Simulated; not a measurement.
A set of 12 reactions (group exchange), with CCSD(T)/CBS values in kJ/mol:

```csv
reaction,ΔE
`C[O][Al]([NH2])[SiH3]` + `C=C[SiH2]O` → `[NH2][Al]([SiH3])[SiH2]O` + `C=COC`,188.2
`CCCC1CCCCC1` + `O[SiH2]F` → `CC[SiH](O)F` + `CC1CCCCC1`,-47.6
`C=C=C[SiH2]C` + `O[SiH2]F` → `C[SiH2][SiH2]O` + `C=C=CF`,284.9
`[SeH][SnH3]` + `C=C(F)[SiH3]` → `C=C(F)[SiH2][SeH]` + `[SnH4]`,17.9
`[OH][Al]([OH])[SeH]` + `C[SiH2]N` → `C[SiH](N)[SeH]` + `[OH][AlH][OH]`,39.6
`[SH][Ti]([SH])([SH])[Cl]` + `C=CCCl` → `[SH][Ti]([SH])([Cl])[Cl]` + `C=CCS`,-60.8
`NC[SiH]([SiH3])S` + `BNCC` → `BN[SiH]([SiH3])S` + `CCCN`,-85.2
`N[B](N)[AlH2]` + `CC[SiH2]F` → `C[CH]([AlH2])[SiH2]F` + `NBN`,-54.5
`C[CH](S)[SbH2]` + `CC(N)N` → `C[CH](N)[SbH2]` + `CC(N)S`,24.4
`N#[C][GaH2]` + `[CH3][GeH3]` → `[GaH2][CH2][GeH3]` + `C#N`,51.4
`[OH][GeH2][SiH](O)F` + `NCF` → `N[C@@H](F)[Si@@H](O)F` + `[OH][GeH3]`,18.7
`FC(F)Cl` + `[SiH3][SiH3]` → `FC(F)[SiH2][SiH3]` + HCl,-23.8
```

Program: an electronic-structure code. Geometries: PBE0-D4/def2-TZVP. ΔE: electronic, gas phase. CCSD(T)/CBS adds triple-zeta CCSD(T) − MP2 to the extrapolated MP2 energy (def2 sets, frozen cores). This one scheme is used for every species. DFT in def2-TZVPP. B3LYP here is the variant with VWN-RPA as its local correlation; programs differ in this. def2 core potentials past Kr. For Ga, Ge, Sb, Se, Sn, Ti outer-core shells are correlated without core-valence functions, which leaves a few kJ/mol of doubt a bond. Scalar relativity is left out up to krypton. One conformer a species, not always the lowest. Close contacts that the SMILES don't draw, and that count in the energies: F···Al 2.07 Å in `C[CH]([AlH2])[SiH2]F`.

Question: Give the mean, mean absolute and largest difference (level minus CCSD(T)/CBS, kJ/mol) for: r2SCAN-D4, ωB97X-V, B2PLYP, PBE0, B3LYP, HF/def2-TZVPP, MP2/def2-TZVPP, SCS-MP2/def2-TZVPP, CCSD/def2-TZVPP, HF/def2-QZVPP, SCS-MP2/def2-QZVPP, HF/CBS(def2), MP2/CBS(def2), CCSD/CBS(def2). (An estimate is asked.)

Answer: the program gave:
```json
{"level": "r2SCAN-D4", "mean": "-2.7", "mean absolute": "5.9", "largest": "-13.3"}
{"level": "ωB97X-V", "mean": "-1.9", "mean absolute": "5.1", "largest": "-15.7"}
{"level": "B2PLYP", "mean": "0.6", "mean absolute": "3.2", "largest": "9.3"}
{"level": "PBE0", "mean": "-2.8", "mean absolute": "9.2", "largest": "-27.1"}
{"level": "B3LYP", "mean": "-0.4", "mean absolute": "7.0", "largest": "-17.5"}
{"level": "HF/def2-TZVPP", "mean": "4.8", "mean absolute": "9.3", "largest": "22.7"}
{"level": "MP2/def2-TZVPP", "mean": "1.7", "mean absolute": "4.8", "largest": "17.1"}
{"level": "SCS-MP2/def2-TZVPP", "mean": "2.2", "mean absolute": "3.9", "largest": "9.8"}
{"level": "CCSD/def2-TZVPP", "mean": "0.3", "mean absolute": "2.7", "largest": "6.7"}
{"level": "HF/def2-QZVPP", "mean": "5.0", "mean absolute": "9.9", "largest": "23.4"}
{"level": "SCS-MP2/def2-QZVPP", "mean": "2.4", "mean absolute": "3.7", "largest": "13.6"}
{"level": "HF/CBS(def2)", "mean": "5.0", "mean absolute": "10.0", "largest": "23.5"}
{"level": "MP2/CBS(def2)", "mean": "2.1", "mean absolute": "4.6", "largest": "22.2"}
{"level": "CCSD/CBS(def2)", "mean": "0.6", "mean absolute": "1.8", "largest": "4.2"}
```

The largest T1 diagnostic in the set is 0.028, for `[SH][Ti]([SH])([SH])[Cl]` (customary mark 0.02).

CCSD(T)/CBS is a level of theory with its own doubt, and the functionals carry their triple-zeta basis error, so these figures describe this set and don't rank the functionals.

Wall-clock times of runs on species here (2 to 27 atoms): PBE0-D4/def2-TZVPP single point (47 runs), 0.2 to 12 s each on 2 to 4 threads, plus one NVIDIA H100 GPU for 4 of the runs; r2SCAN-D4/def2-TZVPP single point (47 runs), 0.6 to 14 s each on 2 to 4 threads, plus one NVIDIA H100 GPU for 4 of the runs; MP2/def2-QZVPP single point (40 runs), 6 to 40 s each on 2 to 4 threads, plus one NVIDIA H100 GPU for 4 of the runs; PBE0-D4/def2-TZVP relaxation (47 runs), 0.65 s to 2 min each on 2 to 4 threads, plus one NVIDIA H100 GPU for 5 of the runs; CCSD(T)/def2-TZVPP single point (47 runs), 0.25 s to 7.8 min each on 2 to 4 threads, plus one NVIDIA H100 GPU for 5 of the runs; PBE0-D4/def2-TZVP vibrational analysis (34 runs), 1.5 s to 4 min each on 2 to 4 threads, plus one NVIDIA H100 GPU for one of the runs. They ran on various AMD EPYC, Arm Neoverse and Intel Xeon processors (where recorded). Some hosts and some GPUs were shared, so the times are rough. The program was a development build.
